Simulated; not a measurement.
# One elementary step

Start structure (CH3BF2, singlet), relaxed at PBE0-D4/def2-TZVP:

```csv
atom,x (Å),y (Å),z (Å)
B1,0.4986,-0.4264,0.5487
F2,1.4839,-1.2006,0.1236
C3,-0.3974,0.3742,-0.4383
H4,0.1804,0.7635,-1.2786
F5,0.3123,-0.3979,1.8578
H6,-1.1475,-0.3025,-0.8635
H7,-0.9304,1.1898,0.0502
```

The step: CH₃BF₂ ([CH3][B]([F])[F]) → CH₂BF ([CH2][B][F]) + HF; bonds formed: F2–H4; bonds broken: B1–F2, C3–H4. Program: an electronic-structure code. Basis: def2-TZVPP and def2-QZVPP. Cores are frozen in the correlated methods. Extrapolation: Hartree–Fock as exp(−7.88 √X), correlation as X^−2.97. Energies below are by CCSD(T) at an estimated basis limit (MP2 extrapolated from triple and quadruple zeta, plus CCSD(T) − MP2 in triple zeta).

What are the electronic barrier and the energy of the step, from the start structure to the end structure? (To be estimated.)

The calculation gives: Barrier 403.3 kJ/mol; step energy 365.8 kJ/mol (uphill); reverse barrier, their difference, 37.5 kJ/mol. Barrier and step energy count from the start structure, the reverse barrier from the end structure.

The saddle point: One imaginary mode of 445i cm⁻¹.
| pair | start (Å) | saddle (Å) | end (Å) |
| --- | --- | --- | --- |
| F2–H4 | 2.74 | 1.01 | 0.95 |
| B1–F2 | 1.32 | 1.77 | 3.17 |
| C3–H4 | 1.09 | 1.78 | 1.96 |

Zero-point energy (harmonic, PBE0-D4): ZPE is 121.0 kJ/mol at the start and 106.5 kJ/mol at the saddle, so the barrier goes from 403.3 to 388.8 kJ/mol.

The T1 diagnostic stays at or below 0.014.

Labels in which every atom is bracketed show which atoms are joined, not bond orders.

For scale, one of the runs: CCSD(T)/def2-TZVPP, 166 basis functions, launched by `dft run in.yaml --threads 2 --pin off --events-out ev --progress --plain --max-ram 4352MiB`. Time: 37 s of wall clock on 2 CPU threads of an Arm Neoverse V1; the host was shared. Peak host memory: 1.5 GiB.
